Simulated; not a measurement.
All-electron atom: the lead ion Pb3+ in [Xe] 4f14 5d10 6s1. Calculated with a radial shooting solver on a logarithmic mesh with Libxc functionals: scalar-relativistic Kohn-Sham, r2SCAN, spin-polarised, spherical densities, finite nucleus; open shells are filled with parallel spins first (spin-orbit coupling, left out, can overturn this in heavy ions); meta-GGA in the generalised Kohn-Sham scheme; Fermi nuclear charge, rms radius 5.5012 fm.

Unscreened Slater integrals over Kohn-Sham orbitals (eV). They are taken over the spin-up orbitals.

integral,value
"F0(6s,6s)",11.770
"F0(6s,5d)",13.773
"G2(6s,5d)",3.0247
"F0(6s,5p)",14.401
"G1(6s,5p)",1.1920
"F0(6s,4f)",15.423
"G3(6s,4f)",0.48045
"F0(5d,5d)",19.207
"F2(5d,5d)",10.050
"F4(5d,5d)",6.7086
"F0(5d,5p)",21.489
"F2(5d,5p)",10.852
"G1(5d,5p)",13.233
"G3(5d,5p)",8.2314
"F0(5d,4f)",24.749
"F2(5d,4f)",5.9703
"F4(5d,4f)",2.7967
"G1(5d,4f)",1.8086
"G3(5d,4f)",1.7827
"G5(5d,4f)",1.4504
"F0(5p,5p)",24.996
"F2(5p,5p)",13.488
"F0(5p,4f)",30.865
"F2(5p,4f)",9.5035
"G2(5p,4f)",3.3437
"G4(5p,4f)",2.9061
"F0(4f,4f)",54.688
"F2(4f,4f)",27.513
"F4(4f,4f)",17.602
"F6(4f,4f)",12.766

Timing: the run behind this took 0.34 s of wall time on one thread (processor not recorded).
